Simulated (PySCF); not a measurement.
Species: `[SiH2](C=C)C[SiH2]C(F)(F)F`. The columns A, B, C and D hold Mulliken, IAO, Hirshfeld and ESP-fitted charges (e) of one PBE0/pcSseg-1 density (PySCF), in a shuffled order. Coordinates in Å (GFN2-xTB); the density's dipole moment is (-2.63, 1.59, 0.88) D.

```csv
atom,x,y,z,A,B,C,D
C1,-3.251,-1.466,-0.491,-0.153,-0.082,-0.321,-0.274
C2,-2.590,-0.318,-0.464,-0.489,-0.139,-0.310,-0.420
Si3,-0.740,-0.123,-0.765,+0.708,+0.336,+0.503,+0.762
C4,-0.027,0.792,0.772,-0.878,-0.246,-0.524,-0.828
Si5,1.755,1.390,0.647,+0.635,+0.332,+0.382,+0.742
C6,2.813,-0.175,0.178,+0.523,+0.168,+0.339,+0.549
F7,2.674,-0.530,-1.118,-0.277,-0.099,-0.176,-0.289
F8,4.136,0.006,0.371,-0.277,-0.109,-0.179,-0.286
F9,2.484,-1.272,0.895,-0.281,-0.104,-0.160,-0.290
H10,-2.752,-2.399,-0.696,+0.118,+0.046,+0.166,+0.146
H11,-4.314,-1.533,-0.313,+0.121,+0.050,+0.166,+0.151
H12,-3.154,0.584,-0.255,+0.129,+0.042,+0.158,+0.149
H13,-0.523,0.721,-1.948,-0.069,-0.079,-0.118,-0.125
H14,-0.106,-1.432,-0.912,-0.060,-0.074,-0.085,-0.112
H15,-0.661,1.650,0.995,+0.173,+0.045,+0.170,+0.166
H16,-0.116,0.123,1.631,+0.187,+0.046,+0.141,+0.173
H17,2.017,2.326,-0.445,-0.049,-0.066,-0.069,-0.108
H18,2.347,1.843,1.907,-0.059,-0.068,-0.080,-0.107
```

Task: Which column most likely holds the ESP-fitted charges?

Result: C. Σ q r misses the density's dipole by 0.02 D (C), 1.44 D (B), 1.74 D (D), 2.07 D (A). Charges fitted to the outside potential are the only set here that is tied to the molecule's multipoles.

Task: And the Hirshfeld charges?

Result: B. The mean sizes are 0.118 e (B), 0.225 e (C), 0.288 e (A), 0.315 e (D), and Hirshfeld charges are commonly the smallest of these schemes.

As computed, A = Mulliken, B = Hirshfeld, C = ESP-fitted, D = IAO. Hydrogens on carbon: Mulliken +0.12 to +0.19, Hirshfeld +0.04 to +0.05, ESP-fitted +0.14 to +0.17, IAO +0.15 to +0.17 e.

The Mulliken scheme counts on each atom the diagonal of the density matrix times the overlap matrix over that atom's basis functions. The Hirshfeld scheme weights the molecular density at each point by an atom's share of the summed free-atom densities.

Isolated species at its GFN2-xTB geometry (one conformer only).

These values come from a run that also computed NMR shieldings. The run took 2.7 min wall, 2.3 min CPU (grids of density and orbitals included) on an Intel Xeon at 2.50 GHz with one thread, no GPU (shared host), and the process peaked at 0.87 GiB of memory.

Conformer computed: `[CH2:1]=[CH:2][SiH2:3][CH2:4][SiH2:5][C:6]([F:7])([F:8])[F:9]`: C1–C2–Si3–C4 -125°, C2–Si3–C4–Si5 -170°, Si3–C4–Si5–C6 -55°, C4–Si5–C6–F7 75°.
